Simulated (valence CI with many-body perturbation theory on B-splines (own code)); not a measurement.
## E1 transitions of Lr I

Method: valence CI with perturbative core correlation (CI+MBPT): three valence electrons over a frozen Dirac-Fock core [Rn] 5f14, radial functions for each j: 7 s, 7 p, 8 d, 6 f, 4 g, 1 h, with the one-electron correlation potential Σ1, the two-electron term Σ2, the three-electron term Σ3, Breit, model QED; selected CI, second order for the rest, scaled by the run's own slope (own B-spline code, finite nucleus).

For open d shells near neutrality this method errs by about 400 cm⁻¹ on average, and by 1,000 to 3,000 in the worst levels.

Lines 51 to 100 of 114 in falling wavelength, among levels below 33267 cm⁻¹, chosen from the strongest by gf and those to the six lowest levels. Wavelengths and rates use the calculated energies, so an error of 400 cm⁻¹ moves a line at 12810 Å by 5.1 % and its rate by three times that or more. Electric multipoles are in the length gauge, E1 and E2 with the static RPA response of the core. Weak lines are less certain than strong ones. Lines between different terms over intervals too small for the method are left out, as are lines whose strength nearly cancels. Where a level lies close to another of its J and parity, the split of strength between their lines is uncertain. The highest levels of a list are the least certain.

Names give the largest LS component (configuration and term), which can be under half, so a name can repeat, a term be missing and a line seem to break the LS rules; names also repeat where a configuration has a term twice. Letters in brackets count levels of one name in rising energy.

```csv
λ vac (Å),Upper,Lower,A (s⁻¹),S (a.u.)
12810,6f.7s2 2F°_5/2,6d2.7s 4F_5/2,8.13e+04,5.05e-01
12760,6f.7s2 2F°_7/2,6d2.7s 4F_5/2,9.08e+04,7.46e-01
12510,6d.7s.7p 4P°_3/2,7s.7p2 4P_1/2,3.06e+05,1.18e+00
12120,6d2.7s 4P_3/2,6d.7s.7p 4F°_3/2,1.73e+04,6.08e-02
11970,7s2.9p 2P°_1/2,6d2.7s 4F_3/2,1.73e+04,2.93e-02
11570,7s2.7d 2D_5/2 [a],6d.7s.7p 4F°_3/2,7.90e+03,3.63e-02
11500,7s2.9p 2P°_1/2,7s.7p2 4P_1/2,1.78e+04,2.68e-02
11470,6d.7s.7p 2F°_5/2,6d2.7s 4F_3/2,2.15e+03,9.59e-03
11400,6f.7s2 2F°_5/2,6d2.7s 4F_3/2,2.61e+04,1.14e-01
11390,7s2.7d 2D_3/2,6d.7s.7p 4F°_3/2,4.09e+03,1.19e-02
11190,6d.7s.7p 2D°_3/2,7s2.8s 2S_1/2,3.73e+03,1.03e-02
10520,7s2.7d 2D_5/2 [b],6d.7s.7p 4F°_3/2,9.61e+01,3.31e-04
10460,6d2.7s 2D_3/2,6d.7s.7p 4F°_5/2,8.91e+04,2.02e-01
9360,6d2.7s 2F_5/2,6d.7s.7p 4F°_5/2,1.30e+03,3.16e-03
9289,7s2.9s 2S_1/2,6d.7s.7p 4F°_3/2,3.35e+02,2.65e-04
9030,6d.7s.7p 4P°_1/2,7s2.8s 2S_1/2,2.23e+04,1.62e-02
8800,6d.7s.7p 4P°_3/2,7s2.8s 2S_1/2,3.67e+04,4.94e-02
8466,6d2.7s 2D_3/2,6d.7s.7p 4F°_3/2,6.98e+03,8.36e-03
8368,7s2.8s 2S_1/2,7s2.7p 2P°_3/2,3.41e+07,1.97e+01
8291,7s2.9p 2P°_1/2,7s2.8s 2S_1/2,5.06e+05,2.85e-01
7729,6d2.7s 2F_5/2,6d.7s.7p 4F°_3/2,9.98e+04,1.37e-01
6529,7s.7p2 4P_1/2,7s2.7p 2P°_3/2,3.19e+06,8.76e-01
6504,6d.7s.7p 4F°_3/2,6d.7s2 2D_5/2,1.03e+05,5.58e-02
6388,6d2.7s 4F_3/2,7s2.7p 2P°_3/2,1.68e+04,8.65e-03
6017,6d2.7s 4F_5/2,7s2.7p 2P°_3/2,4.20e+04,2.71e-02
5673,6d.7s.7p 4F°_5/2,6d.7s2 2D_5/2,1.92e+06,1.04e+00
5280,6d.7s.7p 4F°_3/2,6d.7s2 2D_3/2,4.30e+06,1.25e+00
5150,6d2.7s 4P_3/2,7s2.7p 2P°_3/2,1.98e+05,5.35e-02
5048,7s2.7d 2D_5/2 [a],7s2.7p 2P°_3/2,2.00e+07,7.61e+00
5013,7s2.7d 2D_3/2,7s2.7p 2P°_3/2,1.17e+07,2.90e+00
4855,7s2.8s 2S_1/2,7s2.7p 2P°_1/2,3.42e+07,3.86e+00
4837,7s2.7d 2D_5/2 [b],7s2.7p 2P°_3/2,4.74e+07,1.59e+01
4719,6d.7s.7p 4F°_5/2,6d.7s2 2D_3/2,6.06e+06,1.89e+00
4616,6d.7s.7p 4D°_3/2,6d.7s2 2D_5/2,2.61e+06,5.07e-01
4559,7s2.9s 2S_1/2,7s2.7p 2P°_3/2,5.03e+06,4.70e-01
4489,6d.7s.7p 4F°_7/2,6d.7s2 2D_5/2,2.35e+06,8.39e-01
4445,6d.7s.7p 4P°_5/2,6d.7s2 2D_5/2,1.21e+07,3.15e+00
4205,7s2.8p 2P°_3/2,6d.7s2 2D_5/2,7.11e+05,1.04e-01
4173,7s.7p2 4P_1/2,7s2.7p 2P°_1/2,1.45e+07,1.04e+00
4148,6d2.7s 2F_5/2,7s2.7p 2P°_3/2,7.77e+05,1.64e-01
4115,6d2.7s 4F_3/2,7s2.7p 2P°_1/2,7.49e+05,1.03e-01
4082,6d.7s.7p 4D°_1/2,6d.7s2 2D_3/2,1.82e+07,1.22e+00
3985,6d.7s.7p 2D°_3/2,6d.7s2 2D_5/2,1.02e+06,1.27e-01
3964,6d.7s.7p 4D°_3/2,6d.7s2 2D_3/2,1.11e+07,1.37e+00
3954,6d.7s.7p 4D°_5/2,6d.7s2 2D_5/2,1.06e+06,1.93e-01
3837,6d.7s.7p 4P°_5/2,6d.7s2 2D_3/2,6.20e+06,1.04e+00
3831,7s2.8p 2P°_1/2,6d.7s2 2D_3/2,2.24e+06,1.24e-01
3657,7s2.8p 2P°_3/2,6d.7s2 2D_3/2,3.70e+05,3.58e-02
3634,6d.7s.7p 4P°_3/2,6d.7s2 2D_5/2,9.52e+04,9.02e-03
3622,6d.7s.7p 4D°_7/2,6d.7s2 2D_5/2,1.31e+05,2.46e-02
```

Timing: the run behind this took 4.5 min (wall time) on one thread of Intel Xeon at 2.3 GHz. The host was shared with other jobs.
